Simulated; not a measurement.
Pulling on the Sn1–H2 bond in H2OSn (SMILES [OH][SnH]) (multiplicity 1 held, fragments rigid). Energies count from the point at 1.803 Å.
Geometry at that point (charge 0, multiplicity 1):
| atom | x (Å) | y (Å) | z (Å) |
|---|---|---|---|
| Sn | -0.1839 | -0.1503 | 0.1953 |
| H | -1.4552 | 0.0147 | -1.0721 |
| O | 1.2153 | 0.7994 | -0.8693 |
| H | 0.9260 | 1.1031 | -1.7363 |

R- and RO- levels are restricted; in cc, def2 and unpolarised 6-31G sets they are followed outwards from rest. Unrestricted levels (U-) break spin symmetry where that is lower. Levels need not reach the same state.

Frozen-core correlation. Filled d and f shells under p-block atoms count as core.

Run with an electronic-structure code (Gaussian orbitals). Each number belongs to the level named beside it. In def2 rows elements past Kr take small-core potentials, without spin–orbit coupling.

Problem. One of these levels gives 87.66 kcal/mol for the energy at R = 5.769 Å. Which one is it?
A. R-SCS-MP2/def2-TZVPP
B. R-CCSD/def2-TZVPP
C. U-PBE/def2-TZVPP

Solution. A, R-SCS-MP2/def2-TZVPP. The others give 64.39 (U-PBE/def2-TZVPP), 74.04 (R-CCSD/def2-TZVPP). This far out a closed-shell reference cannot describe the two separating radicals, so R-CCSD and, more so, R-SCS-MP2 end too high: that is a failure of these methods, not the bond's true energy.

Doubts at one or more of the structures used: a spin-contaminated determinant (U-PBE/def2-TZVPP); a restricted determinant that unrestricted orbitals would lower (R-SCS-MP2/def2-TZVPP, R-CCSD/def2-TZVPP); other coupled-cluster roots lie near (R-CCSD/def2-TZVPP); T1 above 0.05 (R-CCSD/def2-TZVPP).

The program is a quantum-chemistry and plane-wave code.
